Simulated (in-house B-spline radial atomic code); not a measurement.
Inner levels of darmstadtium as electrons are removed. A shift is the extra binding of the orbital against the neutral atom ([Rn] 5f14 6d9 7s1). Computed with a B-spline radial code for spherical atoms: non-relativistic Hartree-Fock, average of the configuration, point nuclei.

For ions that NIST doesn't list, the configuration is carried over from the isoelectronic series.

This level leaves out relativity, spin-orbit splitting included, which matters for heavy ions.

| ion | configuration | shift of 3s (eV) | shift of 4s (eV) | shift of 1s (eV) | radius of 3s (bohr) | radius of 4s (bohr) | radius of 1s (bohr) | Σ<r²> (bohr²) | change of density at nucleus (bohr⁻³) |
| --- | --- | --- | --- | --- | --- | --- | --- | --- | --- |
| Ds32+ | [Xe] 4f14 5d10 | 939.57 | 909.62 | 940.97 | 0.13997 | 0.28731 | 0.01373 | 9.2006 | 24.973 |
| Ds33+ | [Xe] 4f14 5d9 | ? | ? | ? | ? | ? | ? | ? | ? |
| Ds34+ | [Xe] 4f14 5d8 | 1040.9 | 1004.86 | 1048.35 | 0.13993 | 0.28692 | 0.01373 | 8.3596 | 116.95 |
| Ds35+ | [Xe] 4f14 5d7 | 1092.48 | 1053.23 | 1103.15 | 0.13991 | 0.28671 | 0.01373 | 7.9533 | 164.52 |
| Ds36+ | [Xe] 4f14 5d6 | 1144.68 | 1102.1 | 1158.68 | 0.13989 | 0.2865 | 0.01373 | 7.556 | 213.11 |
| Ds37+ | [Xe] 4f14 5d5 | 1197.48 | 1151.46 | 1214.95 | 0.13987 | 0.28629 | 0.01373 | 7.1675 | 262.76 |
| Ds38+ | [Xe] 4f14 5d4 | 1250.89 | 1201.31 | 1271.95 | 0.13985 | 0.28607 | 0.01373 | 6.7874 | 313.43 |
| Ds39+ | [Xe] 4f14 5d3 | 1304.9 | 1251.64 | 1329.68 | 0.13983 | 0.28584 | 0.01373 | 6.4154 | 365.15 |
| Ds40+ | [Xe] 4f14 5d2 | 1359.51 | 1302.46 | 1388.15 | 0.1398 | 0.2856 | 0.01373 | 6.0514 | 417.93 |
| Ds41+ | [Xe] 4f14 5d1 | 1414.71 | 1353.75 | 1447.34 | 0.13978 | 0.28536 | 0.01373 | 5.695 | 471.73 |
| Ds42+ | [Xe] 4f14 | 1470.51 | 1405.52 | 1507.25 | 0.13975 | 0.28511 | 0.01373 | 5.3461 | 526.56 |
| Ds43+ | [Kr] 4d10 4f14 5s2 5p5 | 1527.02 | 1457.86 | 1569.85 | 0.13973 | 0.28488 | 0.01373 | 5.0149 | 585.44 |
| Ds44+ | [Kr] 4d10 4f14 5s2 5p4 | 1584.02 | 1510.58 | 1633.09 | 0.13971 | 0.28464 | 0.01373 | 4.6893 | 645.24 |
| Ds45+ | [Kr] 4d10 4f14 5s2 5p3 | 1641.51 | 1563.7 | 1696.98 | 0.13969 | 0.2844 | 0.01373 | 4.3693 | 705.97 |
| Ds46+ | [Kr] 4d10 4f14 5s2 5p2 | 1699.48 | 1617.2 | 1761.52 | 0.13966 | 0.28415 | 0.01373 | 4.0546 | 767.63 |
| Ds47+ | [Kr] 4d10 4f14 5s2 5p1 | 1757.94 | 1671.08 | 1826.7 | 0.13964 | 0.2839 | 0.01373 | 3.7451 | 830.2 |
| Ds48+ | [Kr] 4d10 4f14 5s2 | ? | ? | ? | ? | ? | ? | ? | ? |
| Ds49+ | [Kr] 4d10 4f14 5s1 | 1875.6 | 1778.93 | 1957.81 | 0.13961 | 0.28372 | 0.01373 | 3.1454 | -356.4 |
| Ds50+ | [Kr] 4d10 4f14 | 1934.78 | 1832.86 | 2023.69 | 0.1396 | 0.28353 | 0.01373 | 2.8547 | -1634.71 |
| Ds51+ | [Kr] 4d10 4f13 | ? | ? | ? | ? | ? | ? | ? | ? |
| Ds52+ | [Kr] 4d10 4f12 | 2140.65 | 1998.43 | 2232.29 | 0.13944 | 0.28142 | 0.01373 | 2.6621 | -1455.06 |

Task: Fill in the row of Ds33+.

Result: shift of 3s (eV): 989.93; shift of 4s (eV): 956.98; shift of 1s (eV): 994.29; radius of 3s (bohr): 0.13995; radius of 4s (bohr): 0.28712; radius of 1s (bohr): 0.01373; Σ<r²> (bohr²): 8.7752; change of density at nucleus (bohr⁻³): 70.437.

Task: Fill in the row of Ds48+.

Result: shift of 3s (eV): 1816.88; shift of 4s (eV): 1725.34; shift of 1s (eV): 1892.52; radius of 3s (bohr): 0.13961; radius of 4s (bohr): 0.28365; radius of 1s (bohr): 0.01373; Σ<r²> (bohr²): 3.4407; change of density at nucleus (bohr⁻³): 893.71.

Task: Fill in the row of Ds51+.

Result: shift of 3s (eV): 2037.11; shift of 4s (eV): 1915.29; shift of 1s (eV): 2127.29; radius of 3s (bohr): 0.13952; radius of 4s (bohr): 0.28248; radius of 1s (bohr): 0.01373; Σ<r²> (bohr²): 2.7571; change of density at nucleus (bohr⁻³): -1545.91.

Timing: 22 timed runs behind this needed 0.06 to 0.13 s of wall time each (median 0.08 s), on one thread (processor not recorded).
